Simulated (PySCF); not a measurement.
A series of related molecules.

All values: PBE0/pcSseg-1 (PySCF) at GFN2-xTB geometries, gas phase, one conformer each.

Question: Rank by the highest IAO charge on any atom, highest value first.
A. `CPc1ccccc1C`
B. `CP(CCC(F)(F)F)C(F)(F)F`
C. `COCPC`

Answer: B (+0.811 e), A (+0.353 e), C (+0.305 e).

Question: Rank by the highest Hirshfeld charge on any atom, highest value first.
A. `c1cccc(PC)c1C`
B. `COCPC`
C. `CC(=O)P(C)CCC(F)(F)F`

Answer: C (+0.262 e), A (+0.121 e), B (+0.100 e).

Question: Rank by LUMO energy, lowest first.
A. `CPCCC(F)(F)F`
B. `COCPC`
C. `FC(F)(F)P(CCC(F)(F)F)C`
D. `CPc1ccccc1C`
E. `CC(=O)P(C)CCC(F)(F)F`

Answer: E (-1.12 eV), D (-0.40 eV), C (0.17 eV), A (0.55 eV), B (0.74 eV).

All values together:

| SMILES | change | formula | μ (D) | HOMO (eV) | LUMO (eV) | lowest IAO charge (e) | highest IAO charge (e) | lowest Hirshfeld charge (e) | highest Hirshfeld charge (e) |
| --- | --- | --- | --- | --- | --- | --- | --- | --- | --- |
| CPCCC(F)(F)F | parent | C4H8F3P | 2.23 | -7.21 | 0.55 | -0.605 (C) | +0.810 (C) | -0.162 (C) | +0.262 (C) |
| CC(=O)P(C)CCC(F)(F)F | H replaced by COCH3 | C6H10F3OP | 4.45 | -6.87 | -1.12 | -0.600 (C) | +0.811 (C) | -0.204 (O) | +0.262 (C) |
| CPc1ccccc1C | CH2CH2CF3 replaced by o-tolyl | C8H11P | 1.20 | -6.62 | -0.40 | -0.599 (C) | +0.353 (P) | -0.165 (C) | +0.121 (P) |
| COCPC | CH2CH2CF3 replaced by CH2OCH3 | C3H9OP | 0.50 | -6.65 | 0.74 | -0.605 (C) | +0.305 (P) | -0.166 (C) | +0.100 (P) |
| CP(CCC(F)(F)F)C(F)(F)F | H replaced by CF3 | C5H7F6P | 2.32 | -7.85 | 0.17 | -0.615 (C) | +0.811 (C) | -0.165 (C) | +0.263 (C) |

Conformers: `[CH3:1][PH:2][CH2:3][CH2:4][C:5]([F:6])([F:7])[F:8]` with C1–P2–C3–C4 -171°, P2–C3–C4–C5 -178°; `[CH3:1][C:2](=[O:3])[P:4]([CH3:5])[CH2:6][CH2:7][C:8]([F:9])([F:10])[F:11]` with C1–C2–P4–C5 -75°, C2–P4–C6–C7 -76°, P4–C6–C7–C8 -172°; `[CH3:1][PH:2][c:3]1[cH:4][cH:5][cH:6][cH:7][c:8]1[CH3:9]` with C1–P2–C3–C4 94°; `[CH3:1][O:2][CH2:3][PH:4][CH3:5]` with C1–O2–C3–P4 68°, O2–C3–P4–C5 70°; `[CH3:1][P:2]([CH2:3][CH2:4][C:5]([F:6])([F:7])[F:8])[C:9]([F:10])([F:11])[F:12]` with C1–P2–C3–C4 170°, P2–C3–C4–C5 168°.

Question: Give the shifts from the parent, `CPCCC(F)(F)F`.

Answer: 
```tsv
SMILES	change in μ (D)	change in HOMO (eV)	change in LUMO (eV)
CC(=O)P(C)CCC(F)(F)F	+2.22	+0.34	-1.67
CPc1ccccc1C	-1.03	+0.59	-0.95
COCPC	-1.73	+0.56	+0.19
CP(CCC(F)(F)F)C(F)(F)F	+0.09	-0.64	-0.38
```

Run times: 5 timed runs behind this (PBE0/pcSseg-1 NMR shielding; inputs of 14 to 21 atoms) needed 18 s to 3.3 min of wall time each (median 41 s), on one thread of AMD EPYC 7R43 or Arm Neoverse V1 (where recorded). Some hosts were shared, so the times are rough.
